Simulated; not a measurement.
Ideal-gas functions of Cl₂FH₃OSi₂, SMILES `O[SiH2][Si](F)(Cl)Cl` at 800 K and 1 bar, from a frequency run at PBE0-D4/def2-TZVP.

Molar mass 165.1 g/mol, point group C1 (symmetry number 1), electronic degeneracy 1, moments of inertia 295.254, 464.442, 582.85 u Å². Harmonic wavenumbers (cm⁻¹, unscaled): 42, 75, 112, 143, 168, 195, 243, 270, 400, 505, 574, 607, 720, 767, 857, 906, 943, 962, 2206, 2212, 3920.

Use S(trans) = R[1.5 ln M + 2.5 ln T − 1.1517]; rotational temperatures θ = 24.2544 K / I; S(rot) = R[ln(√π/σ · √(T³/θAθBθC)) + 1.5]; for each mode x = 1.438777 ν̃/T, S = R[x/(eˣ − 1) − ln(1 − e⁻ˣ)] and H = RT x/(eˣ − 1); 1 cm⁻¹ = 0.0119627 kJ/mol; R = 8.31446 J/(mol·K).

**Question.** By hand: the entropy, in J/(mol·K).

**Answer.** Translation 193.1. Rotation: θ = 0.0821, 0.0522, 0.0416 K, giving 136.5. Vibration, mode by mode: 29.79, 24.98, 21.65, 19.63, 18.30, 17.07, 15.26, 14.40, 11.23, 9.39, 8.41, 7.99, 6.72, 6.27, 5.49, 5.12, 4.85, 4.72, 0.80, 0.79, 0.06, in all 232.9. Electronic 0.0. Sum 562.5 J/(mol·K).

**Question.** By hand: H − E and G − E in kJ/mol, counted from the electronic energy.

**Answer.** Zero-point energy ½ × 16827 × 0.0119627 = 100.6; thermal vibration 80.1; translation, rotation and pV give 4 RT = 26.6. H − E = 207.3 kJ/mol, and G − E = 207.3 − 800 × 562.5/1000 = -242.7 kJ/mol.

Vibration gives 41 % of the entropy, 96.1 J/(mol·K) of it from the modes under 150 cm⁻¹: soft modes count most, and the harmonic formula is weakest for them. The sum counts one conformer and one mirror image; others add a mixing term.

Wall times of runs on this molecule (9 atoms): PBE0-D4/def2-TZVP relaxation, 44 s; PBE0-D4/def2-TZVP vibrational analysis, 3.4 min. They ran on 4 threads of AMD EPYC 7R13. The hosts were shared, so the times are rough. The program was a development build.
